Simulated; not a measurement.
Program: an electronic-structure code.

The input (input.yaml):

```yaml
crystal:
  periodic: [false, false, false]
  atoms:
    - { symbol: B, position_ang: [-0.005276, -0.00716, 0.022704] }
    - { symbol: C, position_ang: [-0.009337, -0.019611, 1.588656] }
    - { symbol: H, position_ang: [-0.975177, -0.312917, 1.998375] }
    - { symbol: H, position_ang: [0.769409, -0.675191, 1.98166] }
    - { symbol: H, position_ang: [0.215296, 0.990908, 1.945499] }
    - { symbol: F, position_ang: [1.114541, -0.009998, -0.661404] }
    - { symbol: F, position_ang: [-1.109457, 0.033969, -0.68399] }
basis:
  gaussian: { orbitals: def2-SVP }
hamiltonian:
  xc: hf
md:
  timestep: 0.5
  n_steps: 25
  ensemble: nve
  temperature: 700.0
  initial_velocities: maxwell_boltzmann
  seed: 299963
  masses: [{ species: B, mass: 0.0 }]
```

Command:

```bash
$ dft run input.yaml --threads 1 --pin off --max-ram 2048MiB --backend cpu --events-out ev --progress --plain --runs-dir out
```

Problem. What happens when this is run?

Solution. The input was rejected before any iteration.

```
Error: invalid value for `md.masses[].mass`: must be finite and > 0; got 0 u
```

Time and hardware: the run behind this (7 atoms in its input) lasted 0.02 s of wall time on one thread of Intel Xeon 6975P-C (Granite Rapids). The host was shared with other jobs. The program was a development build.
